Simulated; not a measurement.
Nudged elastic band run: BrFH₂OZn

Input:

```yaml
crystal:
  periodic: [false, false, false]
  atoms:
    - { symbol: Zn, position_ang: [-0.109482, 0.210641, 0.368347] }
    - { symbol: Br, position_ang: [-0.166554, 2.237806, -0.709303] }
    - { symbol: O, position_ang: [-0.172114, -1.118774, 1.542058] }
    - { symbol: H, position_ang: [0.414055, 0.184006, -2.045793] }
    - { symbol: F, position_ang: [0.432302, -0.627607, -1.593707] }
    - { symbol: H, position_ang: [-0.398109, -0.886072, 2.438297] }
magnetization:
  spin_polarized: true
basis:
  gaussian: { orbitals: def2-SVP }
hamiltonian:
  xc: { name: BHLYP }
  dispersion: d4
neb:
  order_check: false
  images: 9
  f_tol: 0.05
  max_iterations: 60
  final_atoms:
    - { symbol: Zn, position_ang: [0.08355589, -0.71317558, 0.09248912] }
    - { symbol: Br, position_ang: [-0.10843425, 2.06477758, -0.86417006] }
    - { symbol: O, position_ang: [-0.21667268, -1.1407148, 1.77708002] }
    - { symbol: H, position_ang: [0.23446171, 0.92814433, -1.71046808] }
    - { symbol: F, position_ang: [0.45761881, -0.71756258, -1.6530976] }
    - { symbol: H, position_ang: [-0.45043147, -0.42146895, 2.35806562] }
  initial_path:
    images:
      - { positions_ang: [[-0.109482, 0.210641, 0.368347], [-0.166554, 2.237806, -0.709303], [-0.172114, -1.118774, 1.542058], [0.414055, 0.184006, -2.045793], [0.432302, -0.627607, -1.593707], [-0.398109, -0.886072, 2.438297]] }
      - { positions_ang: [[-0.04169966, 0.18217694, 0.40288375], [-0.16929262, 2.24160501, -0.80718349], [-0.22717296, -1.1200459, 1.54836669], [0.38176889, 0.24204153, -2.03079029], [0.44239706, -0.61900348, -1.56863918], [-0.38590271, -0.92677409, 2.4552615]] }
      - { positions_ang: [[0.02608268, 0.15371289, 0.43742051], [-0.17203123, 2.24540402, -0.90506397], [-0.28223192, -1.12131781, 1.55467539], [0.34948279, 0.30007706, -2.01578758], [0.45249211, -0.61039997, -1.54357135], [-0.37369641, -0.96747619, 2.47222601]] }
      - { positions_ang: [[0.09386502, 0.12524883, 0.47195726], [-0.17476985, 2.24920303, -1.00294446], [-0.33729089, -1.12258971, 1.56098408], [0.31719668, 0.35811258, -2.00078487], [0.46258717, -0.60179645, -1.51850353], [-0.36149012, -1.00817828, 2.48919051]] }
      - { positions_ang: [[0.16164735, 0.09678478, 0.50649402], [-0.17750847, 2.25300204, -1.10082494], [-0.39234985, -1.12386162, 1.56729277], [0.28491057, 0.41614811, -1.98578216], [0.47268222, -0.59319294, -1.4934357], [-0.34928383, -1.04888038, 2.50615501]] }
      - { positions_ang: [[0.22942969, 0.06832072, 0.54103077], [-0.18024709, 2.25680106, -1.19870543], [-0.44740881, -1.12513352, 1.57360147], [0.25262446, 0.47418364, -1.97077945], [0.48277728, -0.58458942, -1.46836788], [-0.33707754, -1.08958247, 2.52311951]] }
      - { positions_ang: [[0.20025493, -0.08797854, 0.45132244], [-0.16588452, 2.21839636, -1.13179835], [-0.40126159, -1.12824978, 1.61429718], [0.24899191, 0.56497578, -1.91871718], [0.47774558, -0.61118405, -1.50531382], [-0.35974832, -0.95595977, 2.49010873]] }
      - { positions_ang: [[0.17108017, -0.2442778, 0.36161411], [-0.15152195, 2.17999166, -1.06489128], [-0.35511436, -1.13136603, 1.65499289], [0.24535936, 0.65576792, -1.8666549], [0.47271389, -0.63777868, -1.54225977], [-0.38241911, -0.82233706, 2.45709795]] }
      - { positions_ang: [[0.14190541, -0.40057706, 0.27190578], [-0.13715938, 2.14158697, -0.99798421], [-0.30896713, -1.13448229, 1.6956886], [0.24172681, 0.74656006, -1.81459263], [0.4676822, -0.66437332, -1.57920571], [-0.4050899, -0.68871436, 2.42408717]] }
      - { positions_ang: [[0.11273065, -0.55687632, 0.18219745], [-0.12279682, 2.10318227, -0.93107713], [-0.26281991, -1.13759855, 1.73638431], [0.23809426, 0.8373522, -1.76253036], [0.4626505, -0.69096795, -1.61615166], [-0.42776069, -0.55509165, 2.3910764]] }
      - { positions_ang: [[0.08355589, -0.71317558, 0.09248912], [-0.10843425, 2.06477758, -0.86417006], [-0.21667268, -1.1407148, 1.77708002], [0.23446171, 0.92814433, -1.71046808], [0.45761881, -0.71756258, -1.6530976], [-0.45043147, -0.42146895, 2.35806562]] }
```

Launched with:

```bash
$ dft run input.yaml --threads 4 --pin off --max-ram 5120MiB --backend cpu --events-out ev --progress --plain --runs-dir out
```

Output, in part (warnings, iteration lines, the closing report on the highest movable image, with atoms numbered from 0):

```
NEB end point (image 0): max|allowed force component| = 5.707e-4 eV/Å (the criterion of neb.relax_end_points is 1.000e-2)
NEB end point (image 10): max|allowed force component| = 6.705e-3 eV/Å (the criterion of neb.relax_end_points is 1.000e-2)
NEB iter   1: max|band force component| = 6.882e0 eV/Å  barrier→ = 1.7876 eV  barrier← = 0.8935 eV  Δτ_max = 0.2000 Å  (348 SCF iters)
NEB iter   2: max|band force component| = 2.160e0 eV/Å  barrier→ = 0.9914 eV  barrier← = 0.0973 eV  Δτ_max = 0.2000 Å  (310 SCF iters)
NEB iter   3: max|band force component| = 1.712e0 eV/Å  barrier→ = 0.9120 eV  barrier← = 0.0179 eV  Δτ_max = 0.1963 Å  (303 SCF iters)
NEB iter   4: max|band force component| = 1.697e0 eV/Å  barrier→ = 0.9067 eV  barrier← = 0.0127 eV  Δτ_max = 0.1986 Å  (313 SCF iters)
NEB iter   5: max|band force component| = 4.941e0 eV/Å  barrier→ = 0.9041 eV  barrier← = 0.0100 eV  Δτ_max = 0.0993 Å  (310 SCF iters)
NEB iter   6: max|band force component| = 5.776e-1 eV/Å  barrier→ = 0.9011 eV  barrier← = 0.0071 eV  Δτ_max = 0.1929 Å  (307 SCF iters)
NEB iter   7: max|band force component| = 6.122e-1 eV/Å  barrier→ = 0.9005 eV  barrier← = 0.0065 eV  Δτ_max = 0.1009 Å  (309 SCF iters)
NEB iter   8: max|band force component| = 4.218e-1 eV/Å  barrier→ = 0.9003 eV  barrier← = 0.0063 eV  CI = image 9  Δτ_max = 0.1001 Å  (314 SCF iters)
NEB iter   9: max|band force component| = 3.883e-1 eV/Å  barrier→ = 0.8995 eV  barrier← = 0.0055 eV  CI = image 9  Δτ_max = 0.0516 Å  (314 SCF iters)
NEB iter  10: max|band force component| = 2.080e-1 eV/Å  barrier→ = 0.8995 eV  barrier← = 0.0054 eV  CI = image 9  Δτ_max = 0.0311 Å  (303 SCF iters)
NEB iter  11: max|band force component| = 3.636e-1 eV/Å  barrier→ = 0.8995 eV  barrier← = 0.0054 eV  CI = image 9  Δτ_max = 0.0142 Å  (285 SCF iters)
NEB iter  12: max|band force component| = 6.226e-2 eV/Å  barrier→ = 0.8995 eV  barrier← = 0.0054 eV  CI = image 9  Δτ_max = 0.0025 Å  (261 SCF iters)
NEB iter  13: max|band force component| = 9.594e-3 eV/Å  barrier→ = 0.8995 eV  barrier← = 0.0054 eV  CI = image 9  Δτ_max = 0.0000 Å  (529 SCF iters)
Total energy: -123241.49097038 eV, -4529.0412570787 hartree
Atom 0 at     0.066417    -0.582295     0.104118 Å, force     0.000540     0.002302    -0.001019 eV/Å
Atom 1 at    -0.118191     2.023498    -0.881174 Å, force    -0.000048     0.000212     0.000261 eV/Å
Atom 2 at    -0.213192    -1.144938     1.755834 Å, force    -0.000530    -0.000804     0.003055 eV/Å
Atom 3 at     0.251515     0.816871    -1.702823 Å, force     0.000091    -0.000715    -0.000167 eV/Å
Atom 4 at     0.468836    -0.636538    -1.667676 Å, force    -0.000182    -0.000273    -0.000595 eV/Å
Atom 5 at    -0.455287    -0.476599     2.391619 Å, force     0.000129    -0.000723    -0.001536 eV/Å
Dipole moment:    -0.055392     0.208620     0.106570 e Å
```

It converged. The top lies less than 8 meV above the higher end, about what the thresholds resolve: that end is a shoulder or a very shallow well. A vibrational analysis at the climbing image gives one clearly imaginary mode, 134i cm⁻¹: a first-order saddle point. The orbitals were unrestricted but ended closed-shell.

Final band (atoms are numbered from 1 in the order of the input):

| image | path coordinate (Å) | energy (kJ/mol) | Zn1–Br2 (Å) | H4–F5 (Å) | Br2–H4 (Å) |
| --- | --- | --- | --- | --- | --- |
| 0 | 0.00 | 0.0 | 2.30 | 0.93 | 2.52 |
| 1 | 0.16 | 0.8 | 2.30 | 0.93 | 2.43 |
| 2 | 0.32 | 3.3 | 2.31 | 0.94 | 2.34 |
| 3 | 0.48 | 7.8 | 2.32 | 0.94 | 2.24 |
| 4 | 0.64 | 15.0 | 2.35 | 0.95 | 2.12 |
| 5 | 0.80 | 26.6 | 2.42 | 0.97 | 1.99 |
| 6 | 0.97 | 44.5 | 2.51 | 1.02 | 1.86 |
| 7 | 1.13 | 67.2 | 2.61 | 1.12 | 1.73 |
| 8 | 1.29 | 83.5 | 2.70 | 1.29 | 1.60 |
| 9 | 1.45 | 86.8 | 2.79 | 1.47 | 1.51 |
| 10 | 1.66 | 86.3 | 2.94 | 1.66 | 1.46 |

Run time: 2.8 min on 4 threads of Intel(R) Xeon(R) 6975P-C (Granite Rapids) (shared host), peak memory 0.41 GiB.
